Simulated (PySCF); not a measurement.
PySCF was given this input:
```python
from pyscf import gto, scf, dft, solvent

mol = gto.M(
    atom='''
C    -0.00144414    0.73000800   -0.35995311
O    -0.00748305    0.00189188    0.82965293
C     0.00790651   -0.73164183   -0.35653572
H     0.91359944    1.26850639   -0.57927564
H    -0.91922625    1.25674262   -0.59577996
H    -0.90305435   -1.27117243   -0.58986961
H     0.92977134   -1.25940866   -0.57336529
''',
    basis='def2-svp',
    verbose=4,
)

mf = dft.RKS(mol)
mf.xc = 'pbe'
mf = mf.PCM()
mf.with_solvent.method = 'IEF-PCM'
mf.with_solvent.eps = 35.688
mf.with_solvent.lebedev_order = 41
mf.kernel()
```

**Question.** What does this run give for the HOMO-LUMO gap, dipole moment?

**Answer.** 
| Item | Result |
|---|---|
| HOMO-LUMO gap | 7.72 eV |
| dipole moment | 1.97 D |
